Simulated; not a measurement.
Results of a calculation; reference values are marked as such.
Ac65+, 24 electrons, occupied as [Ar] 3d6. Level of theory: Dirac Kohn-Sham, PBE, spin-unpolarised, spherical densities, finite nucleus; open shells fill j = l - 1/2 first; Fermi nuclear charge, rms radius 5.6697 fm (a radial shooting solver on a logarithmic mesh with Libxc functionals).

Normalised radial functions P(r) = r R(r) (large component), r in bohr:

| r | 2p1/2 | 3p3/2 |
|---|---|---|
| 0.0005648 | 0.0953 | 0.0038 |
| 0.000784 | 0.1289 | 0.0071 |
| 0.00108 | 0.1740 | 0.0128 |
| 0.001499 | 0.2390 | 0.0233 |
| 0.002064 | 0.3297 | 0.0416 |
| 0.002865 | 0.4642 | 0.0746 |
| 0.003946 | 0.6553 | 0.1302 |
| 0.005477 | 0.9392 | 0.2257 |
| 0.007543 | 1.3323 | 0.3759 |
| 0.01047 | 1.8808 | 0.6102 |
| 0.01442 | 2.5566 | 0.9274 |
| 0.02002 | 3.3234 | 1.3141 |
| 0.02757 | 3.9658 | 1.6379 |
| 0.03827 | 4.2181 | 1.6694 |
| 0.0527 | 3.7955 | 1.0945 |
| 0.07316 | 2.6860 | -0.2544 |
| 0.1007 | 1.3928 | -1.8745 |
| 0.1399 | 0.4528 | -2.7920 |
| 0.1926 | 0.0828 | -2.2903 |
| 0.2674 | 0.0062 | -1.0308 |
| 0.3682 | 0.0002 | -0.2308 |
| 0.5111 | 0.0000 | -0.0186 |

2p1/2: eigenvalue -23553 eV, 0 radial nodes, <r> = 0.0481 bohr, 90 % of the charge inside 0.0810 bohr. 3p3/2: eigenvalue -7944.0 eV, 1 radial node at r = 0.0695 bohr, <r> = 0.155 bohr, 90 % of the charge inside 0.231 bohr.

Cost: the calculation behind this took 0.07 s of wall time on one thread (processor not recorded).
